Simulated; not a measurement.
C2H6BN can be A, `[BH3-]C#[N+]C`, or B, `CC1BN1`.

Program: an electronic-structure code. Geometries: PBE0-D4/def2-TZVP. ΔE: electronic, gas phase. CCSD(T)/CBS adds triple-zeta CCSD(T) − MP2 to the extrapolated MP2 energy (def2 sets, frozen cores). Functionals use def2-TZVPP.

Question: Which isomer does CCSD(T)/CBS put lower? Give the gap. (Best estimate.)

Answer: Computed: B, by 47.5 kJ/mol.

Question: Give E(B) − E(A) in kJ/mol with CCSD(T)/def2-SVP, MP2/def2-TZVPP, LDA (SPW92), CCSD(T)/def2-TZVPP, ωB97M-V, HF/def2-TZVPP, CCSD/def2-TZVPP. (Best estimate.)

Answer: Computed: CCSD(T)/def2-SVP -40.7, MP2/def2-TZVPP -44.9, LDA (SPW92) -47.9, CCSD(T)/def2-TZVPP -39.1, ωB97M-V -45.9, HF/def2-TZVPP -29.7, CCSD/def2-TZVPP -42.1. None reverses the order clearly.

Question: Does the order hold for the free energy at 298.15 K (harmonic terms from PBE0-D4)? (Best estimate.)

Answer: Computed: Yes: G(B) − G(A) = -31.3 kJ/mol. Modes under 60 cm⁻¹, often nearly free rotors, make the harmonic entropy too high.

Largest T1 diagnostic: 0.014.

Leaving LDA and LC-ωPBE aside and taking each functional with its dispersion term where it has one, the values, not all of them listed here, spread over 40.2 kJ/mol, from PBE-QIDH to BLYP-D4. LDA lies −16.9 kJ/mol from PBE without D4. At CCSD(T), def2-SVP lies +6.8 kJ/mol from the extrapolated value and def2-TZVPP +8.4 kJ/mol.

Wall-clock times of runs on species here (10 atoms): BLYP-D4/def2-TZVPP single point (2 runs), 1.1 to 2.3 s each; CCSD(T)/def2-SVP single point (2 runs), 1.8 to 3.1 s each; wB97M-V/def2-TZVPP single point (2 runs), 6 to 12 s each; PBE0-D4/def2-TZVP vibrational analysis (2 runs), 62 s to 2.2 min each. They ran on 2 to 4 threads of Arm Neoverse V1. The hosts were shared with other jobs. The program was a development build.
